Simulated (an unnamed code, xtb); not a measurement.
System: BaOH (charge 0, doublet). SMILES: [OH][Ba]

Atoms: Ba1, O2, H3. Bonds: Ba1-O2, O2-H3.

Optimised bond lengths (Å) and angles (degrees) at several levels: GFN-FF with xtb; GFN1-xTB with xtb; SVWN5/def2-TZVP with the unnamed code; r2SCAN/def2-TZVP with the unnamed code; B3LYP-D3(BJ)/def2-TZVP with the unnamed code; wB97X-V/def2-TZVP with the unnamed code; MP2/def2-TZVP with the unnamed code. All other levels started from the linear B3LYP-D3(BJ) geometry, so their angle is held by symmetry. MP2 was run with five orbitals frozen (left uncorrelated).

| coordinate | GFN-FF | GFN1-xTB | SVWN5/def2-TZVP | r2SCAN/def2-TZVP | B3LYP-D3(BJ)/def2-TZVP | wB97X-V/def2-TZVP | MP2/def2-TZVP |
|---|---|---|---|---|---|---|---|
| Ba1-O2 | 2.424 | [?] | 2.157 | 2.197 | 2.199 | 2.197 | 2.254 |
| O2-H3 | 0.983 | [?] | 0.969 | 0.959 | 0.959 | 0.957 | 0.959 |
| Ba1-O2-H3 | 180.0 | 180.0 | 180.0 | 180.0 | 180.0 | 180.0 | 180.0 |

Q: Complete the blanks.

A: 
- Ba1-O2, GFN1-xTB: 2.245
- O2-H3, GFN1-xTB: 0.958
